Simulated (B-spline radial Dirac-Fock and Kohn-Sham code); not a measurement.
## Fl 4p1/2: cross section and angular parameters

System: the free flerovium atom in the configuration [Rn] 5f14 6d10 7s2 7p2 (predicted ground configuration); threshold 3002.8 eV (orbital energy of the model). Method: Dirac-Hartree-Slater photoionisation with a Latter tail; cross sections with all multipoles, angular parameters from the dipole term and its interference with E2. Computed with a radial B-spline solver.

For linearly polarised light dσ/dΩ = σ/(4π) [1 + β P₂(cos θ) + (δ + γ cos²θ) sin θ cos φ], with θ from the polarisation vector and φ the angle between the beam and the projection of the electron momentum on the plane normal to the polarisation.

| hν (eV) | σ (kb) | β | γ | δ |
| --- | --- | --- | --- | --- |
| 3320 | 5.35 | -0.280 | -0.183 | 0.407 |
| 3470 | 5.31 | -0.062 | 0.441 | 0.299 |
| 4830 | 4.89 | 0.978 | 1.585 | -0.021 |
| 5490 | 4.60 | 1.194 | 1.390 | -0.046 |
| 5790 | 4.45 | 1.264 | 1.282 | -0.051 |
| 6330 | 4.17 | 1.361 | 1.088 | -0.055 |
| 7670 | 3.49 | 1.505 | 0.680 | -0.054 |
| 11000 | 2.30 | 1.635 | 0.170 | -0.043 |
| 12000 | ? | ? | ? | ? |
| 15000 | 1.48 | 1.666 | 0.064 | -0.032 |

Task: Give the values at 12000 eV.

Result: σ = 2.06 kb, β = 1.650, γ = 0.109, δ = -0.040.
